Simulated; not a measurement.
Two isomers of C3H10Si2: A = `C[SiH]1C[SiH2]C1`, B = `C1C[SiH2][SiH2]C1`.

Isolated molecules relaxed with PBE0-D4/def2-TZVP; ΔE leaves out vibrations. CCSD(T)/CBS adds triple-zeta CCSD(T) − MP2 to the extrapolated MP2 energy (def2 sets, frozen cores). Functionals use def2-TZVPP. B3LYP here is the variant with VWN-RPA as its local correlation; programs differ in this.

Q: Which isomer does CCSD(T)/CBS put lower? Give the gap. (An estimate is asked.)

A: The calculation gave: A, by 55.9 kJ/mol.

Q: Give E(B) − E(A) in kJ/mol with ωB97M-V, HF/def2-TZVPP, MP2/def2-TZVPP, B3LYP, PBE-D4, B3LYP-D4, B2PLYP. (Estimate.)

A: the program gave: ωB97M-V 63.7, HF/def2-TZVPP 55.7, MP2/def2-TZVPP 62.3, B3LYP 55.9, PBE-D4 47.7, B3LYP-D4 52.9, B2PLYP 58.1. None reverses the order clearly.

Largest T1 diagnostic: 0.011.

The D4 term adds −3.0 kJ/mol with B3LYP and −1.5 kJ/mol with PBE0; it sums over pairs of atoms, weighted by their polarisabilities, and B3LYP, whose exchange is more repulsive, gets the larger term.

Wall-clock times of runs on species here (15 atoms): PBE-D4/def2-TZVPP single point (2 runs), 3 to 4.5 s each; CCSD(T)/def2-TZVPP single point (2 runs), 9.5 to 20 min each. They ran on 4 threads of AMD EPYC 7B13 or Arm Neoverse V1. The hosts were shared with other jobs. The program was a development build.
